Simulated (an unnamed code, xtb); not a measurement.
# Relative energy of two structures of C2H5GaGe

We compare a, a singlet given by its coordinates, with b, a singlet given by its coordinates. Both are isolated molecules in the gas phase, relaxed with B3LYP/6-31G*.

a (Å):

```xyz
9

C     1.5610    0.6322    0.5331
C    -1.6646   -0.8630   -0.0918
Ga   -0.3370    1.1270    0.0991
Ge   -2.6792    0.7185   -0.3862
H     1.9854    0.0018   -0.2551
H    -0.6272   -1.1415    0.1445
H    -2.2392   -1.7919   -0.1705
H     2.1548    1.5492    0.6098
H     1.6113    0.0982    1.4877
```

Close contacts (Å): C1–Ga3 2.01, C2–Ga3 2.40, C2–Ge4 1.90, Ga3–Ge4 2.43, C1–H5 1.09, C1–H8 1.10, C1–H9 1.09, C2–H6 1.10, C2–H7 1.10.

b (Å):

```yaml
atoms:
  - { symbol: C, position_ang: [-2.3339, -1.4509, -1.9958] }
  - { symbol: C, position_ang: [-1.5464, 0.2250, 0.8780] }
  - { symbol: Ga, position_ang: [-1.2587, -0.0873, -1.0621] }
  - { symbol: Ge, position_ang: [-1.7263, -1.3614, -3.6732] }
  - { symbol: H, position_ang: [-3.0552, -1.9814, -1.3793] }
  - { symbol: H, position_ang: [-0.1759, 0.7460, -1.8678] }
  - { symbol: H, position_ang: [-0.6089, 0.0490, 1.4170] }
  - { symbol: H, position_ang: [-2.3221, -0.4296, 1.2826] }
  - { symbol: H, position_ang: [-1.8361, 1.2693, 1.0383] }
```

Close contacts (Å): C1–Ga3 1.97, C1–Ge4 1.79, C2–Ga3 1.99, Ga3–Ge4 2.94, C1–H5 1.09, C2–H7 1.10, C2–H8 1.09, C2–H9 1.10, Ga3–H6 1.59.

Energies in hartree; the thermal terms are from B3LYP/6-31G* harmonic frequencies (ideal gas, rigid rotor, one conformer each, 298.15 K, 1 atm) and include the zero-point energy:

|  | a | b |
| --- | --- | --- |
| E, CCSD(T)/def2-SVP | −4077.385911 | −4077.389518 |
| E, MP2/def2-SVP | −4077.339160 | −4077.344395 |
| E, MP2/def2-TZVPP | −4078.041190 | −4078.041285 |
| zero-point energy | 0.059720 | 0.056660 |
| H(298 K) − E | 0.068015 | 0.064871 |
| G(298 K) − E | 0.026554 | 0.023022 |

Question: Correct the CCSD(T) difference for the basis set by the MP2 change, then work out ΔE, ΔE₀, ΔH and ΔG for a → b in kJ/mol (1 Eh = 2625.50 kJ/mol) and the equilibrium ratio [b]/[a].

Answer: 1. Differences b − a: CCSD(T) −0.003607, MP2 in the small set −0.005235, MP2 in the large set −0.000095 Eh.
2. ΔE = −0.003607 + (−0.000095 − (−0.005235)) = +0.001533 Eh = +4.02 kJ/mol.
3. ΔE₀ = ΔE + ΔZPE = +0.001533 + (−0.003060) Eh = −4.01 kJ/mol.
4. ΔH = ΔE + (−0.003144) Eh = −4.23 kJ/mol.
5. ΔG = ΔE + (−0.003532) Eh = −5.25 kJ/mol, so ΔS = (ΔH − ΔG)/T = +3.4 J/(mol K).
6. kT = 0.9442 mEh, so K = [b]/[a] = exp(−ΔG/kT) = exp(+2.12) ≈ 8.3.

The sums favour b, but ΔE leans on the basis-set step (CCSD(T) alone has the other sign or is under 1 kcal/mol), so the order isn't settled. An error of 4 kJ/mol in ΔG would change K by a factor of 5. The basis-set step is large, which makes the value less sure. Mirror images and further conformers aren't counted.

Other levels gave ΔE = +15.9 (B3LYP/6-31G*); −37.0 (HF/def2-SVP); −13.7 (MP2/def2-SVP); −9.5 (CCSD(T)/def2-SVP) kJ/mol. The correlated steps freeze 20 core orbitals; the filled d shell of Ga and Ge is correlated, in a basis made for valence electrons. Programs: unnamed code.

The unnamed code was a development build.
